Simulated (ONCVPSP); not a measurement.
**Logarithmic derivatives: astatine (At), ONCV**

- Element: At (Z = 85)
- Generator: ONCVPSP 4.0.1
- Type: optimised norm-conserving Vanderbilt (ONCV)
- Functional: LDA (Perdew-Zunger)
- Relativity: scalar-relativistic
- Frozen core: [Kr] 4d10 4f14
- Valence charge: 25
- Reference configuration: 5s2 5p6 5d10 6s2 6p5
- Partial waves: 5s+6s: rc 1.45 bohr, ncon 4, nbas 8, qcut 9.1 1/bohr, 2 projectors; 5p+6p: rc 1.35 bohr, ncon 4, nbas 9, qcut 12.9 1/bohr, 2 projectors; 5d: rc 1.30 bohr, ncon 3, nbas 7, qcut 10.5 1/bohr, 2 projectors, debl 1.1 Ha
- Local potential: polynomial inside 0.90 bohr (lpopt 5, dvloc0 0 Ha)
- Core correction: Teter function, fcfact 3.5, rcfact 1.15

In the d channel the program set the typed energies aside and used -1.460, 0.250 Ha.

The phase is arctan(r·R′/R) of the radial function R(r), unwrapped; energies in Ha, scanned from -8 to 5 Ha. A pole is an energy at which the radial function vanishes at the test radius. The pseudo phase is shifted by a multiple of π to meet the all-electron one at the reference energy, and phase errors are pseudo minus all-electron; the curves can meet again beyond the range given. Levels narrower than the energy grid can be missing from the lists of poles.

Q: For each channel, where are the poles, and over which energies does the pseudopotential scatter like the atom?

A:

```csv
channel,radius (bohr),reference energy (Ha),"poles, all-electron","poles, pseudo",unbroken range about the reference energy with phases within 0.05 rad,phase error 1 Ha above the reference energy (rad)
s,1.47,-0.72,-6.63,"-6.63, 0.91",below 0.8,-0.005
p,1.37,-0.25,-3.40,-3.40,the whole range,-0.000
d,1.32,-1.46,0.78,0.78,the whole range,+0.000
```

Note: no bound ghost flagged; GHOST(+) flagged for s at 25.2 eV.

Phases in the d channel:

```
E (Ha)  all-electron  pseudo
 -7.96         1.284   1.284
 -7.24         1.257   1.256
 -6.52         1.220   1.220
 -5.80         1.169   1.168
 -5.08         1.091   1.091
 -4.36         0.959   0.959
 -3.64         0.696   0.696
 -2.92         0.097   0.097
 -2.20        -0.727  -0.727
 -1.48        -1.169  -1.169
 -0.76        -1.372  -1.372
 -0.04        -1.486  -1.486
  0.68        -1.562  -1.562
  1.40        -1.622  -1.622
  2.12        -1.676  -1.677
  2.84        -1.731  -1.732
  3.56        -1.794  -1.795
  4.28        -1.877  -1.879
  5.00        -2.000  -2.006
```

The ONCVPSP run behind this took 5.2 s of wall time on one thread (processor not recorded).
